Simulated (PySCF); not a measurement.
Predicted microwave data (PBE0/pcSseg-1 in PySCF (dipole) on a GFN2-xTB geometry, gas phase) for one isomer of C5H13N3Si2:

```
Rotational constants : A = 1224, B = 864.3, C = 614.0 MHz
Dipole components    : |μa| = 1.20 D, |μb| = 3.98 D, |μc| = 0.00 D
Inertial defect      : -174.48 u·Å²
κ                    : -0.18
```

Question: Which structure is it? (One computed conformer of each.)
A. `C[Si](C)(C)n1nncc1[SiH3]`
B. `C[Si](C)(C)n1cnc([SiH3])n1`

Answer: A. It is C[Si](C)(C)n1nncc1[SiH3], an asymmetric top, point group C1. The candidates at the same level (rigid rotor, commonest isotopes):

```json
{"SMILES": "C[Si](C)(C)n1nncc1[SiH3]", "A (MHz)": "1224", "B (MHz)": "864.3", "C (MHz)": "614.0", "μa (D)": "1.20", "μb (D)": "3.98", "μc (D)": "0.00", "Δ (u·Å²)": "-174.48", "point group": "C1", "rotor": "asymmetric top"}
{"SMILES": "C[Si](C)(C)n1cnc([SiH3])n1", "A (MHz)": "1951", "B (MHz)": "520.1", "C (MHz)": "478.5", "μa (D)": "3.87", "μb (D)": "0.10", "μc (D)": "0.02", "Δ (u·Å²)": "-174.54", "point group": "C1", "rotor": "near-prolate asymmetric top"}
```

`C[Si](C)(C)n1cnc([SiH3])n1` has A 59 % too high. No structure here is proved a minimum.

The values belong to the conformer `[CH3:1][Si:2]([CH3:3])([CH3:4])[n:5]1[n:6][n:7][cH:8][c:9]1[SiH3:10]`: C1–Si2–N5–N6 103°.

Run times: of two timed runs behind this (PBE0/pcSseg-1 NMR shielding; inputs of 23 atoms), the shorter took 59 s of wall time and the longer 2.9 min, on one thread of Arm Neoverse V1 (where recorded). Some hosts were shared, so the times are rough.
